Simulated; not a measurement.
Trial structure: CH2(OH)2, start shape: trigonal monopyramidal, O at the apex.

```xyz
7

C     -0.2004     0.0000    -0.6132
O     -0.2004     0.0000     0.8885
H     -1.0795     0.0000     1.2984
O      1.3013     0.0000    -0.6132
H      1.7112     0.0000     0.2659
H     -0.7661     0.9799    -0.6132
H     -0.7661    -0.9799    -0.6132
```
Charge 0, spin multiplicity 1.

Calculation: PBE/def2-TZVP, restricted.

After 9 energy evaluations the energy has fallen by 43.8 kcal/mol and the intended bonds are there, in a shape that is tetrahedral. The end point (Cs): saddle of order 2, 390i, 123i cm⁻¹. The lowest imaginary mode moves mainly H5. The symmetry of the start probably held the run here.
Pushed off the saddle, the structure relaxes by a further 3.10 kcal/mol and now the bonds are those of the previous point, in a shape that is tetrahedral (now against before: another conformation, H–O–C–O torsions 79° against 0/180°). The end point (Cs): minimum.

Final distances C1–O2 1.415 Å, C1–O4 1.415 Å, C1–H6 1.107 Å, C1–H7 1.097 Å; angles at C1 106, 106, 110, 111, 111, 114°.

Another start of this set ends 2.68 kcal/mol lower at this level (tetrahedral; that end against this one: another conformation, H–O–C–O torsions 62° against 79°; C2). Bonds are judged by distance (1.2 times the sum of covalent radii, 1.32 for bridging hydrogen, 1.5 where pieces are held stiffly; atoms across a flat four-ring of two O, N, S or halogen bridges, and doubly bridged s-block atoms, are not joined).
